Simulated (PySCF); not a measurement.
F2Ga (SMILES [F][Ga][F]), doublet, geometry from GFN2-xTB (such geometries of metal compounds can be far from the true shape) (the spin is typed, not shown lowest); HF/cc-pVDZ run with PySCF.

Starting point, a job that works:

The PySCF input:
```python
from pyscf import gto, scf

mol = gto.Mole()
mol.atom = '''
    Ga    0.214105    0.098892    0.081106
    F    -0.535217    1.111066   -1.262575
    F    -0.202255   -1.451694    0.983209
'''
mol.basis = 'cc-pvdz'
mol.charge = 0
mol.spin = 1
mol.verbose = 3
mol.build()

mf = scf.UHF(mol)
mf.kernel()
```

It converges to -2122.14544 Eh.

Edit:
```diff
 mol.spin = 1
+mol.max_memory = 4
 mol.build()
```

### Question
What happens when this is run?

### Answer
max_memory was typed in GB, but PySCF reads MB. The program accepts it and gives the same energy as the correct input, -2122.14544 Eh, so here the slip does no harm.

Edit:
```diff
 mol.charge = 0
-mol.spin = 1
+mol.spin = 2
 mol.build()
```

### Question
Predict the outcome of the edited job.

### Answer
spin was given the multiplicity 2S+1, but PySCF reads 2S. The run stops with an error: `RuntimeError: Electron number 49 and spin 2 are not consistent`.

Edit:
```diff
 mol.atom = '''
-    Ga    0.214105    0.098892    0.081106
-    F    -0.535217    1.111066   -1.262575
-    F    -0.202255   -1.451694    0.983209
+Ga    0.21410462    0.09889191    0.08110646
+F    -0.53521658    1.11106611   -1.26257524
+F    -0.53521658    1.11106611   -1.26257524
+F    -0.20225488   -1.45169378    0.98320855
 '''
```

### Question
What does the program do after this edit?

### Answer
The line of atom 2 was pasted twice. The run stops with an error: `RuntimeError: Electron number 58 and spin 1 are not consistent`.

Edit:
```diff
 mol.atom = '''
-    Ga    0.214105    0.098892    0.081106
-    F    -0.535217    1.111066   -1.262575
-    F    -0.202255   -1.451694    0.983209
+Ga    0.21410462    0.09889191    0.08110646
+F    -0,53521658    1.11106611   -1.26257524
+F    -0.20225488   -1.45169378    0.98320855
 '''
```

### Question
What happens when this is run?

### Answer
A coordinate of atom 2 has a decimal comma. The run ends without an error, but with the wrong result: -2122.08832 Eh against -2122.14544 Eh for the correct input (35.84 kcal/mol). Signs: nuclear repulsion 80.17 Eh in place of 172.86 Eh; <S^2> 0.75 in place of 0.76.
